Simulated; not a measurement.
Input (CCSD(T)/cc-pVTZ):

Input:
```yaml
crystal:
  periodic: [false, false, false]
  atoms:
    - {symbol: Si, position_ang: [-0.39944634, 0.20754497, 0.70030370]}
    - {symbol: F, position_ang: [-1.58505953, -0.57367170, -0.17303181]}
    - {symbol: F, position_ang: [-0.41851597, 1.63403646, -0.16193260]}
    - {symbol: Cl, position_ang: [1.38967225, -0.73228897, -0.39938659]}
basis:
  gaussian:
    orbitals: cc-pVTZ
total_charge: -1
magnetization: {spin_polarized: false}
correlation: {method: ccsd_t, electrons: outside_noble_gas}
```

End of the output:

```
integrals: 0.22 GiB planned
789 factors; integrals over basis functions are off by at most 6.1e-4 eV
mean field: 0.44 GiB planned
mean field evaluation 1: about -25784.8790 eV, gradient 1.8e1 eV
mean field evaluation 2: about -25785.0532 eV, gradient 1.9e1 eV
mean field evaluation 4: about -25785.9880 eV, gradient 2.1e0 eV
mean field evaluation 8: about -25786.0107 eV, gradient 7.7e-2 eV
mean field evaluation 16: about -25785.6497 eV, gradient 7.4e0 eV
mean field -25786.01076130 eV, -947.6184170918 hartree, gradient 3.1e-6 eV, S^2 0.000000; 0 other end points of the search recorded, 0 dependent functions left out
12 core orbitals not correlated
reference -25786.01076130 eV, -947.6184170918 hartree; 13, 13 occupied and 103, 103 virtual orbitals, 789 factors
second order -22.03714900 eV of doubles, -0.00000000 eV of singles
coupled cluster: 0.48 GiB planned
cycle   1  -22.05435198 eV  change   -1.7e-2 eV  update   9.7e-2
cycle   2  -22.50129317 eV  change   -4.5e-1 eV  update   3.0e-2
cycle   3  -22.60895963 eV  change   -1.1e-1 eV  update   1.5e-2
cycle   4  -22.59049100 eV  change    1.8e-2 eV  update   3.3e-3
cycle   5  -22.58792831 eV  change    2.6e-3 eV  update   1.4e-3
cycle   6  -22.58895728 eV  change   -1.0e-3 eV  update   4.4e-4
cycle   7  -22.58861778 eV  change    3.4e-4 eV  update   1.8e-4
cycle   8  -22.58854823 eV  change    7.0e-5 eV  update   4.8e-5
cycle   9  -22.58858497 eV  change   -3.7e-5 eV  update   1.8e-5
cycle  10  -22.58858202 eV  change    3.0e-6 eV  update   5.5e-6
perturbative correction -0.76485545 eV, -0.0281079193 hartree
Total energy: -25809.36419876 eV, -948.4766400891 hartree
```
